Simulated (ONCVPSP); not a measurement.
# How hard is this W ONCV potential?

ONCVPSP 4.0.1 input, shortened (lines: element, Z, core and valence counts, functional; n l f; lmax; l rc ep ncon nbas qcut; lloc lpopt rc5 dvloc0; l nproj debl; icmod fcfact rcfact), BLYP, scalar-relativistic:

```
  W 74.00    9    5  -106131      upf
    1    0    2.00
    2    0    2.00
    2    1    6.00
    3    0    2.00
    3    1    6.00
    3    2   10.00
    4    0    2.00
    4    1    6.00
    4    2   10.00
    4    3   14.00
    5    0    2.00
    5    1    6.00
    5    2    4.00
    6    0    2.00
    3
    0    1.85    0.00    3    7    8.60
    1    1.55    0.00    4    9    9.00
    2    1.95    0.00    4    7    5.80
    3    0.90    0.00    3    8   22.90
    3    5    0.90    0.00
    0    2    2.90
    1    2    1.30
    2    2    0.80
    3    0    0.60
    0    0.00    0.00
```

In the p channel the program set the typed energies aside and used -1.581, 0.250 Ha.

For each optimised wave give the share of its norm inside rc, the residual kinetic energy above qcut (Ha) and the cutoffs (Ha) for errors of 10, 1, 0.1 and 0.01 mHa per electron.

```csv
wave,norm inside rc,residual KE,10 mHa,1 mHa,0.1 mHa,0.01 mHa
5s,0.972,1.5e-08,17.1,22.2,26.4,29.8
6s,0.086,6.7e-09,13.1,19.6,24.6,28.5
5p,0.784,1.0e-06,20.2,27.5,32.7,36.6
p projector 2,0.077,6.8e-07,13.9,25.1,31.3,36.0
5d,0.537,8.7e-05,10.5,13.7,16.9,38.1
d projector 2,0.173,7.7e-05,10.3,13.6,16.6,24.8
4f,0.853,3.3e-08,171.1,195.5,215.7,232.2
```

The occupied waves need 196 Ha and 216 Ha for 1 and 0.1 mHa. Note: ghosts flagged at negative energy: s at -1106.0 eV, p at -541.4 eV, d at -64.8 eV; GHOST(+) flagged for s at 126.0 eV. A true bound ghost makes a file unfit for plane-wave use.

Timing: the ONCVPSP run behind this took 4.5 s of wall time on one thread (processor not recorded).
